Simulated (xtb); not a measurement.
C6H17N2Si, charge -1, singlet, from a rough starting geometry (a state made from the parent by changing its charge); GFN2-xTB in xtb.

xtb was given this input:
```
$ xtb mol.xyz --gfn 2 --chrg -1 --opt vtight --json

# file mol.xyz
26

C      3.88519035     1.02209709    -0.26553233
C      3.03347725    -0.19011658     0.13355461
N      1.65654445     0.13986930     0.00227964
Si     0.48979122    -0.98734374     0.50828857
N     -1.12792889    -0.41144092     0.08671197
C     -2.14094544    -1.27090231     0.48448133
C     -3.29218596    -1.29536508    -0.52048827
C     -1.38821821     0.97206577     0.28712351
C     -0.71724825     1.84780179    -0.67925199
H      4.89238233     0.78476143    -0.11227226
H      3.59537380     1.83104927     0.57960192
H      3.63206155     1.39733530    -1.13702394
H      3.30122234    -0.98461795    -0.61804035
H      3.32132014    -0.58935652     1.11260310
H      0.47972213    -1.36268406     1.96842898
H      0.47308838    -2.34963870    -0.13808920
H     -1.79614287    -2.27269774     0.66754157
H     -2.66619113    -0.95584827     1.46110326
H     -2.80110768    -1.75433083    -1.53479167
H     -3.74265805    -0.39672240    -0.75031293
H     -4.05175734    -2.05336542    -0.29997812
H     -1.06947626     1.27751732     1.34411741
H     -2.52257371     1.15706581     0.29584983
H     -1.14291235     1.64368670    -1.64445898
H     -0.85075781     2.96945016    -0.47991927
H      0.37847137     1.57186665    -0.72538658
```

Output, abridged:

```
   ID    Z sym.   atoms
    1    6 C      1, 2, 6-9
    2    7 N      3, 5
    3   14 Si     4
    4    1 H      10-26

           -------------------------------------------------
          |                Calculation Setup                |
           -------------------------------------------------

           -------------------------------------------------
          |                 G F N 2 - x T B                 |
           -------------------------------------------------

          ...................................................
          :                      SETUP                      :
          :.................................................:
          :  # basis functions                  59          :
          :  # atomic orbitals                  58          :
          :  # shells                           36          :
          :  # electrons                        56          :
          :  max. iterations                   250          :
          :  Hamiltonian                  GFN2-xTB          :
          :  restarted?                      false          :
          :  GBSA solvation                  false          :
          :  PC potential                    false          :
          :  electronic temp.          300.0000000     K    :
          :  accuracy                    1.0000000          :
          :  -> integral cutoff          0.2500000E+02      :
          :  -> integral neglect         0.1000000E-07      :
          :  -> SCF convergence          0.1000000E-05 Eh   :
          :  -> wf. convergence          0.1000000E-03 e    :
          :  Broyden damping             0.4000000          :
          :  net charge                         -1          :
          :  unpaired electrons                  0          :
          ...................................................

 iter      E             dE          RMSdq      gap      omega  full diag
   1    -29.4893651 -0.294894E+02  0.554E+00    5.55       0.0  T
   2    -29.6310436 -0.141678E+00  0.497E+00    4.07       1.0  T
   3    -29.6394692 -0.842563E-02  0.368E+00    4.79       1.0  T
   4    -29.6027047  0.367645E-01  0.205E+00    3.97       1.0  T
   5    -29.6416506 -0.389459E-01  0.633E-01    5.07       1.0  T
   6    -29.6437910 -0.214047E-02  0.179E-01    4.85       1.0  T
   7    -29.6438714 -0.803718E-04  0.713E-02    4.87       1.0  T
   8    -29.6438850 -0.135842E-04  0.305E-02    4.89       1.0  T
   9    -29.6438869 -0.188636E-05  0.154E-02    4.89       1.3  T
  10    -29.6438883 -0.141713E-05  0.327E-03    4.88       6.0  T
  11    -29.6438884 -0.131338E-06  0.116E-03    4.88      16.9  T
  12    -29.6438884  0.775364E-08  0.119E-03    4.88      16.5  T
  13    -29.6438884 -0.123279E-07  0.216E-04    4.88      90.8  T
  14    -29.6438884 -0.203606E-09  0.741E-05    4.88     264.8  T

   *** convergence criteria satisfied after 14 iterations ***

         :::::::::::::::::::::::::::::::::::::::::::::::::::::
         ::                     SUMMARY                     ::
         :::::::::::::::::::::::::::::::::::::::::::::::::::::
         :: total energy             -29.267992935034 Eh    ::
         :: gradient norm              0.234575931890 Eh/a0 ::
         :: HOMO-LUMO gap              4.880341603080 eV    ::
         ::.................................................::
         :: SCC energy               -29.643793310256 Eh    ::
         :: -> isotropic ES            0.143155448103 Eh    ::
         :: -> anisotropic ES          0.020139594192 Eh    ::
         :: -> anisotropic XC          0.002496230523 Eh    ::
         :: -> dispersion             -0.022234654101 Eh    ::
         :: repulsion energy           0.375800375222 Eh    ::
         :: add. restraining           0.000000000000 Eh    ::
         :: total charge              -1.000000000000 e     ::
         :::::::::::::::::::::::::::::::::::::::::::::::::::::

      -----------------------------------------------------------
[...]
 * total energy  :   -29.3094232 Eh     change       -0.1806359E-05 Eh
 * total energy  :   -29.3094254 Eh     change       -0.2190054E-05 Eh
 * total energy  :   -29.3094278 Eh     change       -0.2483705E-05 Eh
 * total energy  :   -29.3094304 Eh     change       -0.2529400E-05 Eh
 * total energy  :   -29.3094327 Eh     change       -0.2370854E-05 Eh
 * total energy  :   -29.3094349 Eh     change       -0.2206624E-05 Eh
 * total energy  :   -29.3094369 Eh     change       -0.1936372E-05 Eh
 * total energy  :   -29.3094385 Eh     change       -0.1654955E-05 Eh
 * total energy  :   -29.3094400 Eh     change       -0.1460489E-05 Eh
 * total energy  :   -29.3094412 Eh     change       -0.1176966E-05 Eh
 * total energy  :   -29.3094422 Eh     change       -0.9924820E-06 Eh
 * total energy  :   -29.3094422 Eh     change       -0.4636238E-08 Eh
   *** GEOMETRY OPTIMIZATION CONVERGED AFTER 44 ITERATIONS ***
         :: total energy             -29.309442175535 Eh    ::
[...]
    13   1 H        0.921    -0.056     4.236     3.219
    14   1 H        0.921    -0.053     4.170     3.194
    15   1 H        0.894    -0.213    11.880     5.394
    16   1 H        0.901    -0.215    12.032     5.427
    17   1 H        0.924     0.001     3.046     2.729
    18   1 H        0.921    -0.044     3.940     3.104
    19   1 H        0.925     0.027     2.636     2.539
    20   1 H        0.925     0.014     2.827     2.629
    21   1 H        0.924     0.001     3.046     2.729
    22   1 H        0.922    -0.032     3.669     2.995
    23   1 H        0.923    -0.033     3.703     3.009
    24   1 H        0.925     0.014     2.831     2.631
    25   1 H        0.924    -0.003     3.104     2.755
    26   1 H        0.925     0.090     1.884     2.146

 Mol. C6AA /au·bohr⁶  :       6695.789102
 Mol. C8AA /au·bohr⁸  :     158873.888408
 Mol. α(0) /au        :        127.359893

Wiberg/Mayer (AO) data.
largest (>0.10) Wiberg bond orders for each atom

 ---------------------------------------------------------------------------
     #   Z sym  total        # sym  WBO       # sym  WBO       # sym  WBO
 ---------------------------------------------------------------------------
     1   6 C    3.997 --     2 C    0.998    12 H    0.990    11 H    0.990
                            10 H    0.989
     2   6 C    3.991 --     3 N    1.085     1 C    0.998    13 H    0.967
                            14 H    0.966
     3   7 N    2.967 --     4 Si   1.683     2 C    1.085
     4  14 Si   4.096 --     3 N    1.683    15 H    0.840    16 H    0.837
                             5 N    0.803
     5   7 N    3.120 --     6 C    1.076     8 C    1.051     4 Si   0.803
     6   6 C    3.994 --     5 N    1.076     7 C    0.995    17 H    0.986
                            18 H    0.962
     7   6 C    3.997 --     6 C    0.995    19 H    0.990    21 H    0.989
                            20 H    0.986
     8   6 C    3.994 --     5 N    1.051     9 C    1.013    22 H    0.974
                            23 H    0.970
     9   6 C    3.989 --     8 C    1.013    24 H    0.990    25 H    0.988
                            26 H    0.966
    10   1 H    1.000 --     1 C    0.989
    11   1 H    1.000 --     1 C    0.990
    12   1 H    0.999 --     1 C    0.990
    13   1 H    0.997 --     2 C    0.967
    14   1 H    0.997 --     2 C    0.966
    15   1 H    0.955 --     4 Si   0.840
    16   1 H    0.954 --     4 Si   0.837
    17   1 H    1.000 --     6 C    0.986
    18   1 H    0.998 --     6 C    0.962
    19   1 H    0.999 --     7 C    0.990
    20   1 H    1.000 --     7 C    0.986
    21   1 H    1.000 --     7 C    0.989
    22   1 H    0.999 --     8 C    0.974
    23   1 H    0.999 --     8 C    0.970
    24   1 H    1.000 --     9 C    0.990
    25   1 H    1.000 --     9 C    0.988
    26   1 H    0.992 --     9 C    0.966
 ---------------------------------------------------------------------------

Topologies differ in total number of bonds
Writing topology from bond orders to xtbtopo.mol

molecular dipole:
                 x           y           z       tot (Debye)
 q only:       -0.887       0.859      -0.713
   full:       -1.432       0.676      -0.371       4.133
molecular quadrupole (traceless):
                xx          xy          yy          xz          yz          zz
 q only:      -10.609      -0.164       3.602      -0.504       1.887       7.007
  q+dip:      -10.165      -0.307       2.780      -1.290       2.245       7.385
   full:       -6.735      -1.572       1.572      -0.719       2.547       5.162

optimized geometry written to: xtbopt.xyz

           -------------------------------------------------
          | TOTAL ENERGY              -29.309442175535 Eh   |
          | GRADIENT NORM               0.000049250923 Eh/α |
          | HOMO-LUMO GAP               5.172323823536 eV   |
           -------------------------------------------------
```
